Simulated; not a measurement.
The numbers below are computed, except where a source is named.
Species: Bk11+. Configuration: [Hg] 5f4 6p2. Level of theory: non-relativistic Kohn-Sham, TPSS, spin-polarised, spherical densities, point nucleus; open shells are filled with parallel spins first (spin-orbit coupling, left out, can overturn this in heavy ions); meta-GGA in the generalised Kohn-Sham scheme; relativity is left out, which matters for an element this heavy (a radial shooting solver on a logarithmic mesh with Libxc functionals).

Unscreened Slater integrals over Kohn-Sham orbitals (eV). They are taken over the spin-up orbitals.

integral    value
F0(6p,6p)  17.150
F2(6p,6p)  9.5127
F0(6p,5f)  19.788
F2(6p,5f)  8.3213
G2(6p,5f)  3.7447
G4(6p,5f)  3.1223
F0(6p,6s)  17.619
G1(6p,6s)  12.320
F0(6p,5d)  20.542
F2(6p,5d)  7.3473
G1(6p,5d)  1.9428
G3(6p,5d)  2.0016
F0(5f,5f)  26.469
F2(5f,5f)  13.730
F4(5f,5f)  9.2006
F6(5f,5f)  6.8488
F0(5f,6s)  20.646
G3(5f,6s)  4.0642
F0(5f,5d)  28.726
F2(5f,5d)  14.722
F4(5f,5d)  9.8520
G1(5f,5d)  18.209
G3(5f,5d)  11.476
G5(5f,5d)  8.2764
F0(6s,6s)  18.149
F0(6s,5d)  21.501
G2(6s,5d)  2.4531
F0(5d,5d)  31.770
F2(5d,5d)  16.941
F4(5d,5d)  11.623

Derived for the open shells (J is the average intra-shell exchange parameter used in DFT+U). 5f: F4/F2 = 0.670, F6/F2 = 0.499, J = (286 F2 + 195 F4 + 250 F6)/6435 = 1.155 eV. 6p: J = F2/5 = 1.903 eV.

Cost: the run behind this took 0.28 s of wall time on one thread (processor not recorded).
